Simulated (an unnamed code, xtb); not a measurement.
Ranking isomers of C4H3F3S

9 gas-phase structures of C4H3F3S, from a drawn sample of its isomers (lower ones may exist). Each was relaxed with GFN2-xTB; where two conformers were screened, the lower at r2SCAN-D4/def2-SVP is listed:

A. `FC(F)=C(F)CC=S`, a singlet
B. `C#C[C@H](S)C(F)(F)F`, a singlet
C. `FCC(=C=S)C(F)F`, a singlet
D. `CC(=S)C(F)=C(F)F`, a singlet
E. `FC[C@H](F)C(F)=C=S`, a singlet
F. `FC(F)(F)CC=C=S`, a singlet
G. `CC(=C=S)C(F)(F)F`, a singlet
H. `C=CC(=S)C(F)(F)F`, a singlet
I. `FC1=CS[C@@H](F)[C@@H]1F`, a singlet

Question: Estimate their order in r2SCAN-D4/def2-SVP energy at these geometries, lowest first.

Answer: Calculated order at r2SCAN-D4/def2-SVP: G (0.0), F (1.1), H (20.4), I (59.7), D (76.9), C (81.5), B (111.9), A (123.8), E (165.1) kJ/mol. Less than 1 kcal/mol parts G and F, so the order within that pair means little. CCSD(T)/def2-SVP + ΔMP2/def2-TZVPP after further relaxation puts F lowest instead.

Energies above the lowest of each column, in kJ/mol; the last columns are at PBE-D3(BJ)/def2-SVP geometries and were run for some of them only (a dash: not run or not comparable):

```csv
structure,GFN2-xTB,HF/STO-3G,r2SCAN-D4/def2-SVP,PBE-D3(BJ)/def2-SVP,CCSD(T)/def2-SVP + ΔMP2/def2-TZVPP
G,33.7,103.4,0.0,0.0,4.9
F,37.5,114.8,1.1,1.7,0.0
H,61.3,153.8,20.4,18.3,14.5
I,0.0,0.0,59.7,46.4,33.2
D,65.7,153.8,76.9,63.0,–
C,70.1,174.6,81.5,75.2,–
B,108.1,167.0,111.9,–,–
A,101.9,186.0,123.8,–,–
E,111.7,218.9,165.1,–,–
```

CCSD(T)/def2-SVP + ΔMP2/def2-TZVPP puts F lowest of those it was run on; GFN2-xTB picks I, HF/STO-3G picks I, PBE-D3(BJ)/def2-SVP picks G. CCSD(T)/def2-SVP + ΔMP2/def2-TZVPP orders those it was run on as F (0.0), G (4.9), H (14.5), I (33.2) kJ/mol. Flexible structures stand in one conformer each, not always the lowest. Frequencies (GFN2-xTB) were run for F, G, H, I alone. The ΔMP2 step shifts differences by up to 37.1 kJ/mol, which makes them less sure. ΔMP2 is the change of the MP2 energy from the smaller to the larger basis.

Over these structures GFN2-xTB departs from r2SCAN-D4/def2-SVP by 28.8 kJ/mol on average once a common shift is removed. The r2SCAN-D4/def2-SVP energy: about 1.8 s on a shared host (unnamed code).

Hardware for the timed runs behind this: 4 threads of Arm Neoverse V1. The machines were shared, and the unnamed code was a development build.
